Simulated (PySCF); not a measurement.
## Substituent effects on chemical shifts

Parent skeleton `[SiH3:1][CH:2]=[C:3]([SiH3:4])[O:5][SiH3:6]`; one hydrogen on atom 6 is replaced by X. Hydrogens on one atom are averaged.

Computational details: geometry from GFN2-xTB, σ from GIAO-PBE0/pcSseg-1, in PySCF (non-relativistic Hamiltonian, rapidly exchanging positions averaged, a single conformation, in vacuum).

References, each an isolated molecule treated in the same way: $^{29}$Si and $^{13}$C and $^{1}$H vs TMS; $^{17}$O vs H2O.

Parent (X = H): Si1 -91.5, C2 125.7, C3 173.0, Si4 -81.7, O5 129.2, Si6 -40.9, H(Si1) 4.10, H(C2) 5.75, H(Si4) 4.32 ppm. Effects are Δδ = δ(X) − δ(H), positive for deshielding.

Problem. Give Δδ (ppm) for X = CHO, SSiH3, NHCH3, NHSiH3, CH2SiH3, OC2H5, CH2Cl, PH2.

Solution. 
```tsv
X	SMILES	Si1	C2	C3	Si4	O5	Si6	H(Si1)	H(C2)	H(Si4)
CHO	O=C[SiH2]O/C([SiH3])=C\[SiH3]	+0.7	+2.0	-0.8	+1.6	+3.6	-19.1	+0.22	+0.20	+0.03
SSiH3	[SiH3]/C=C(/[SiH3])O[SiH2]S[SiH3]	+0.5	+2.8	-0.4	+1.6	+19.4	+21.2	+0.07	+0.14	+0.04
NHCH3	CN[SiH2]O/C([SiH3])=C\[SiH3]	-0.1	+0.6	+1.4	+4.7	+25.5	+8.8	+0.00	+0.08	-0.07
NHSiH3	[SiH3]/C=C(/[SiH3])O[SiH2]N[SiH3]	-0.1	+1.6	+1.2	+5.8	+30.5	+9.8	+0.03	+0.15	-0.06
CH2SiH3	[SiH3]/C=C(\[SiH3])O[SiH2]C[SiH3]	+6.8	-17.4	+3.4	-1.9	+26.7	+12.7	+0.16	-0.47	-0.16
OC2H5	CCO[SiH2]O/C([SiH3])=C\[SiH3]	+0.6	+0.9	-3.0	+0.7	+27.0	+3.8	+0.03	+0.02	-0.04
CH2Cl	[SiH3]/C=C(\[SiH3])O[SiH2]CCl	+8.9	-14.7	+0.1	+6.6	+31.3	+4.1	+0.15	-0.48	-0.09
PH2	[SiH3]/C=C(/[SiH3])O[SiH2]P	+1.3	+2.0	+0.0	-0.4	+8.7	+23.1	+0.01	+0.07	-0.01
```

Problem. Which position responds most, and to which substituents?

Solution. Si6: from -19.1 ppm with CHO to +23.1 ppm with PH2.

Unscaled 17O shifts of doubly bonded oxygen tend to come out too high, by tens of ppm or more. Experimental scales use liquid or dissolved standards, which lie at an offset from isolated H2O (liquid H2O: subtract about 36 ppm).

Time and hardware: 9 timed runs behind this (PBE0/pcSseg-1 NMR shielding; inputs of 16 to 23 atoms) needed 59 s to 2.3 min of wall time each (median 88 s), on one thread of Arm Neoverse N1. The hosts were shared with other jobs, which can slow a run.
